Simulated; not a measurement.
Reactions of CH₅AlFNSi, SMILES `FC1N[SiH]1[AlH2]`.

Gas-phase electronic energies from the program, PBE0-D4/def2-TZVP geometries. CCSD(T)/CBS adds triple-zeta CCSD(T) − MP2 to the extrapolated MP2 energy (def2 sets, frozen cores). This one scheme is used for every species, atoms too. Double bonds are as drawn, so ΔE can hold a change between cis and trans. No spin–orbit coupling; open shells (•) take unrestricted orbitals. Spin–orbit coupling would lower the free atoms: a little for Al, C, F, Si. One conformer a species, not always the lowest.

**Question.** Order these by ΔE at CCSD(T)/CBS, lowest first. (Best estimate.)
A. `F[C@H]1N[Si@@H]1[AlH2]` → Al• + C• + F• + 5 H• + N• + Si•
B. `F[C@H]1N[Si@@H]1[AlH2]` + `CCNC` → `CC[N](C)[AlH2]` + `FC1N[SiH2]1`
C. `F[C@H]1N[Si@@H]1[AlH2]` + H₂ → `FC1N[SiH2]1` + `[AlH3]`
D. `F[C@H]1N[Si@@H]1[AlH2]` + `C/C=C/N` → `C/C=C\[NH][AlH2]` + `FC1N[SiH2]1`
E. `F[C@H]1N[Si@@H]1[AlH2]` + `C[SiH](O)F` → `C[SiH](F)[O][AlH2]` + `FC1N[SiH2]1`
F. `F[C@H]1N[Si@@H]1[AlH2]` + `[SiH3]S` → `[AlH2][S][SiH3]` + `FC1N[SiH2]1`

**Answer.** E (-1.63 eV), F (-1.23 eV), D (-1.00 eV), B (-0.86 eV), C (-0.05 eV), A (+32.89 eV).

Largest T1 diagnostic: 0.018, for Al•.

Wall-clock times of runs on species here (2 to 15 atoms): PBE0-D4/def2-TZVP relaxation (12 runs), 0.15 to 79 s each; PBE0-D4/def2-TZVP vibrational analysis (10 runs), 0.15 s to 3 min each. They ran on 2 to 4 threads of various Arm Neoverse and Intel Xeon processors (where recorded). Some hosts were shared with other jobs. The program was a development build.
